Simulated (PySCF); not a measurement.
**Finite-field polarisability of Pb⁺ (lead, charge +1)**

[Xe] 4f14 5d10 6s2 6p1, 2P determinant. Computed with PySCF 2.14 in aug-cc-pVQZ-PP with ECP60MDF (7s7p5d3f2g, 92 functions), with scalar relativity through the core potential. Frozen: 5s2 5p6 5d10. Energy changes in a uniform field (μhartree):

| axis | F (au) | HF | MP2 | CCSD | CCSD(T) |
| --- | --- | --- | --- | --- | --- |
| x | 0.0028 | -100.875 | -100.420 | -100.088 | -100.158 |
| x | 0.0056 | -403.663 | -401.848 | -400.521 | -400.801 |
| y | 0.0024 | -100.430 | -99.826 | -99.904 | -99.959 |
| y | 0.0048 | -402.203 | -399.772 | -400.046 | -400.267 |

By symmetry the remaining axis equals x.

Q: Derive α along x at CCSD(T) from the two fields.

A: With ΔE = −αF²/2 − γF⁴/24, α = −(16 ΔE(F) − ΔE(2F))/(6F²) = 25.55 bohr³.

Q: And the mean polarisability at each level?

A: The components xx, yy, zz at CCSD(T) are 25.55, 34.70, 25.55, the third axis being equal by symmetry to one of the two computed. Means: HF 28.77, MP2 28.63, CCSD 28.58, CCSD(T) 28.60 bohr³.

Spin-orbit coupling, absent here, splits the open shell strongly.
